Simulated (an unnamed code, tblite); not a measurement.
Cost and result up the ladder for B(CN)3 (BC3N3) (7 atoms). The state is a singlet with charge 0. Geometry: B3LYP-D4/def2-SVP.

```xyz
7

B     0.000   -0.001    0.000
C    -0.266   -0.640   -1.364
N    -0.469   -1.126   -2.400
C     1.398    0.518    0.342
N     2.459    0.915    0.602
C    -1.132    0.120    1.022
N    -1.992    0.213    1.798
```

The unnamed code on 2 threads of AMD EPYC 7R13 on a shared host; xTB runs through tblite. Times are rough, summed over both states, and most runs start from the orbitals of an earlier one. PBE0-D4/def2-TZVP serves as the yardstick here, not as an exact answer. The other state is a triplet.

The xTB rows come from tblite. HOMO above LUMO, or a gap near zero within one spin, warns that the state may not be the lowest or that an electron is smeared out.

xTB has no spin-polarisation term.

```json
{"level": "GFN2-xTB", "functions": "28", "wall time": "–", "vertical triplet (eV)": "2.16", "difference from PBE0-D4/def2-TZVP (eV)": "-1.74", "remarks": "–"}
{"level": "GFN1-xTB", "functions": "28", "wall time": "–", "vertical triplet (eV)": "3.03", "difference from PBE0-D4/def2-TZVP (eV)": "-0.87", "remarks": "–"}
{"level": "PBE-D4/def2-TZVP", "functions": "217", "wall time": "14 s", "vertical triplet (eV)": "3.50", "difference from PBE0-D4/def2-TZVP (eV)": "-0.39", "remarks": "gap within one spin near zero (triplet)"}
{"level": "PBE0-D4/def2-TZVP (with forces)", "functions": "217", "wall time": "22 s", "vertical triplet (eV)": "3.89", "difference from PBE0-D4/def2-TZVP (eV)": "0.00", "remarks": "–"}
```
